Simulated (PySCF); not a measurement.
Calibrating a computed gas-phase basicity (−ΔG)

These are calculated values, ωB97X-D3(BJ)/def2-TZVP in PySCF (grid level 2) at geometries from PBE0-D3(BJ)/def2-SVP. Thermal corrections: PBE0-D3(BJ)/def2-SVP frequencies, unscaled, ideal gas at 298.15 K and 1 bar, quasi-RRHO entropy.

```
                                         molecule  computed / kJ/mol  measured / kJ/mol
                   vinyl fluoride, `C=CF` (C2H3F)                697                700
       1,2-difluorobenzene, `Fc1ccccc1F` (C6H4F2)                723                703
     1,3-difluorobenzene, `Fc1cccc(F)c1` (C6H4F2)                747                722
          4-fluorotoluene, `Cc1ccc(F)cc1` (C7H7F)                751                736
            2-fluorotoluene, `Cc1ccccc1F` (C7H7F)                764                  ?
3-fluorophenylacetylene, `C#Cc1cccc(F)c1` (C8H5F)                807                776
         4-fluoroaniline, `Nc1ccc(F)cc1` (C6H6FN)                852                840
```

Question: Fit a straight line to the complete rows and predict the measured value of 2-fluorotoluene, `Cc1ccccc1F` (C7H7F).

Answer: measured = 42.9 + 0.9219·computed (6 points, rms 10 kJ/mol, correlation 0.979). At 764 this gives 747 kJ/mol; the measured value is 744 kJ/mol, so the fit is off by 3.

Measured values: NIST Chemistry WebBook, evaluated or the median of agreeing entries.

3-fluorophenylacetylene: the gap is larger than usual, and may come from another state, site, conformer or species, from the functional or basis, or from an outlying measurement.

(2-fluorotoluene) Run with `OMP_NUM_THREADS=1 python redox_run.py task.json out` on 1 thread of Arm Neoverse V1, a shared host. Structures, frequencies and single points: 74 min of wall time.
